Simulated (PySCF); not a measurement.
Isomers of C3H4O. Gas-phase values, no solvent. One relaxed conformer stands for each flexible species; it need not be the lowest. Strings in code marks are SMILES. All members: neutral, multiplicity 1. Level: B3LYP-D3(BJ)/def2-TZVP // M06-2X/def2-TZVP (PySCF), beside PBE-D3(BJ)/def2-TZVP // M06-2X/def2-TZVP (PySCF) at the same geometries. B3LYP has the VWN-RPA correlation part, as in Gaussian.  Orbital energies are measured against the vacuum level.

| species | HOMO, PBE (eV) | HOMO, B3LYP-D3(BJ) (eV) |
|---|---|---|
| `OC1C=C1` (H–O–C–C torsion 97°) | -5.94 | -7.24 |
| `C=C1CO1` | -5.79 | -6.82 |
| `CC#CO` | -5.45 | -6.52 |
| `C=C=CO` (C–C–O–H torsion 0°) | -5.41 | -6.45 |
| `OC1=CC1` (H–O–C–C torsion 180°) | -5.36 | withheld |
| `CC=C=O` | -5.35 | -6.38 |
| `CC1=CO1` | -3.96 | -5.22 |

Problem. Fit y = a + b·x, y being the HOMO at the first level, to the 6 complete rows by least squares, with x = the PBE value in eV. Give a, b and the rms residual, and predict the withheld value.

Solution. Means of the 6 rows: x̄ = -5.3167, ȳ = -6.4383 eV. Σ(x − x̄)² = 2.4807 and Σ(x − x̄)(y − ȳ) = 2.3433, so b = 0.945 and a = ȳ − b·x̄ = -1.414 eV. The rms residual is 0.108 eV. At x = -5.36 the line gives -6.48 eV. The run for `OC1=CC1` (H–O–C–C torsion 180°) gave -6.35 eV, so the line is off by 0.13 eV, within twice the rms residual.

Codes: PySCF.
